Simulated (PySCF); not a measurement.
Problem. What does the PBE0-D3(BJ)/def2-SVP structure of W(NH3)(CO)5 (`[NH3]->[W](<-[C-]#[O+])(<-[C-]#[O+])(<-[C-]#[O+])(<-[C-]#[O+])<-[C-]#[O+]`) look like in three dimensions? (Singlet state.)

Solution. 
```
atom  x, y, z in Å
W1     0.001   -0.003   -0.323
N2    -0.010   -0.010    2.021
H3    -0.745   -0.609    2.393
H4    -0.163    0.918    2.413
H5     0.869   -0.351    2.409
C6     0.007   -0.009   -2.316
O7     0.011   -0.013   -3.468
C8     2.061    0.003   -0.352
O9     3.207    0.007   -0.406
C10   -2.058    0.001   -0.360
O11   -3.204    0.004   -0.419
C12    0.000    2.056   -0.367
O13   -0.001    3.201   -0.429
C14   -0.001   -2.063   -0.348
O15   -0.007   -3.209   -0.404
```

Orientation and origin are arbitrary. Atoms count from 1 in this order. N2 (nitrogen bonded to W and 3 H) is tetrahedral (angles from 106.6° to 112.5°). W1 (tungsten bonded to 5 C and N) is octahedral (the three widest angles are 179.6°, 178.1° and 178.0°, the others run from 88.9° to 91.4°). The 5 C–W bonds span 1.993 Å (W1–C6) to 2.061 Å (W1–C14), a spread of 0.068 Å.

Bonds between heavy atoms (Å): W1–N2 2.344, W1–C6 1.993, W1–C8 2.060, W1–C10 2.060, W1–C12 2.059, W1–C14 2.061, C6–O7 1.152, C8–O9 1.147, C10–O11 1.147, C12–O13 1.147, C14–O15 1.147.

Computed, not measured: PBE0-D3(BJ)/def2-SVP geometry optimisation, gas phase, def2 core potentials past Kr in PySCF 2.14.0.

Point group: near Cs, missed by 0.19 Å at most; the miss may be what the optimiser left on a soft mode. Not checked by PBE0-D3(BJ)/def2-SVP frequencies.

The PBE0-D3(BJ)/def2-SVP geometry optimisation behind this (15 atoms in its input) needed 4 min of wall time on one thread of Arm Neoverse V1, with a peak memory of 0.94 GiB. The host was shared with other jobs, which can slow a run.
